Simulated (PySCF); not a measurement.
Isomers of C8H21ClSSi2, from PySCF 2.14.0, PBE0-D3(BJ)/def2-SVP geometry optimisation, gas phase. One conformer each, no zero-point energy, no frequencies.

Task: Which is lower in electronic energy at this level?
A. `[CH3:1][C:2]([CH3:3])([CH3:4])[S:5][Si:6]([CH3:7])([CH3:8])[Si:9]([CH3:10])([CH3:11])[Cl:12]` with C2–S5–Si6–C7 -52°, S5–Si6–Si9–C10 -66°: A = 956.3, B = 299.5, C = 283.5 MHz, dipole 2.31 D
B. `[CH3:1][CH2:2][CH2:3][CH2:4][S:5][Si:6]([CH3:7])([CH3:8])[Si:9]([CH3:10])([CH3:11])[Cl:12]` with C1–C2–C3–C4 180°, C2–C3–C4–S5 180°, C3–C4–S5–Si6 180°, C4–S5–Si6–C7 -62°, S5–Si6–Si9–C10 -63°: A = 1150, B = 207.6, C = 198.6 MHz, dipole 1.94 D

Result: A. That is `CC(C)(C)S[Si](C)(C)[Si](C)(C)Cl`, 3.5 kcal/mol below the other.

| SMILES | mapped SMILES | E (Eh) | relative (kcal/mol) | relative (kJ/mol) | dipole (D) |
| --- | --- | --- | --- | --- | --- |
| CC(C)(C)S[Si](C)(C)[Si](C)(C)Cl | [CH3:1][C:2]([CH3:3])([CH3:4])[S:5][Si:6]([CH3:7])([CH3:8])[Si:9]([CH3:10])([CH3:11])[Cl:12] | -1753.45912 | 0.0 | 0.0 | 2.31 |
| CCCCS[Si](C)(C)[Si](C)(C)Cl | [CH3:1][CH2:2][CH2:3][CH2:4][S:5][Si:6]([CH3:7])([CH3:8])[Si:9]([CH3:10])([CH3:11])[Cl:12] | -1753.45360 | 3.5 | 14.5 | 1.94 |

Cost: of two timed runs behind this (PBE0-D3(BJ)/def2-SVP geometry optimisation; inputs of 33 atoms), the shorter took 4.1 min of wall time and the longer 10 min, on 2 threads of AMD EPYC or AMD EPYC 9R14. The hosts were shared with other jobs, which can slow a run.
